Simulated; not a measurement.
Input:

Input:
```yaml
crystal:
  periodic: [false, false, false]
  atoms:
    - {symbol: Li, position_ang: [-0.00000000, -0.00000000, -1.86756739]}
    - {symbol: C, position_ang: [0.00000000, 0.00000000, 1.06166983]}
    - {symbol: N, position_ang: [-0.00000000, -0.00000000, -0.10961669]}
basis:
  gaussian:
    orbitals: def2-TZVP
hamiltonian:
  xc: {name: r2SCAN}
relax: {f_tol: 0.003, max_steps: 100}
```

### Question
What final total energy does it print?

### Answer
-100.35425 Eh (r2SCAN/def2-TZVP). The basis has 76 functions.
